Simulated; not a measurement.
Coupled-cluster diagnostics for nido-2,3-C2B4H8 (SiH3 for H, site b on B) (C₂H₁₀B₄Si).

Geometry of the singlet (PBE-D4/def2-SVP):

Cartesian coordinates in Å:
```
B -0.118 1.313 -0.761
B -0.994 -0.711 0.904
B 0.179 -0.430 -0.432
B 0.109 0.694 0.900
C -1.173 1.713 0.275
C -1.626 0.665 1.138
Si 1.697 -1.604 -1.052
H -1.346 2.762 0.564
H 0.583 2.025 -1.438
H -1.024 -1.686 1.613
H 1.413 -2.207 -2.406
H 1.919 -2.737 -0.085
H 2.973 -0.814 -1.162
H 0.949 0.997 1.708
H -2.142 0.924 2.077
H -0.411 0.218 -1.471
H -0.988 -1.123 -0.370
```

Correlated methods freeze 11 core orbitals. Another isomer (singlet) lies 0.06 eV lower at PBE0-D4/def2-TZVP; other spin states weren't run for this one.

(1) Estimate the CCSD(T) correlation energy, the shares of MP2 and (T), T1 and the reference's ⟨S²⟩ for: charge 0, singlet, own geometry in def2-SVP; and the rough time on 4 threads of Arm Neoverse V1 on a shared host.

## Answers

(1) 
```json
{"state": "charge 0, singlet, own geometry", "basis": "def2-SVP", "correlation (eV)": "-23.783", "MP2 share (%)": "88.1", "(T) share (%)": "4.1", "T1": "0.011", "⟨S²⟩ (pure)": "0.00 (0.00)", "wall time": "28 s"}
```
Customary marks for T1 are 0.02 (closed shells), 0.045 (open shells) and about 0.05 (3d metals). T1 stays under 0.02 throughout.
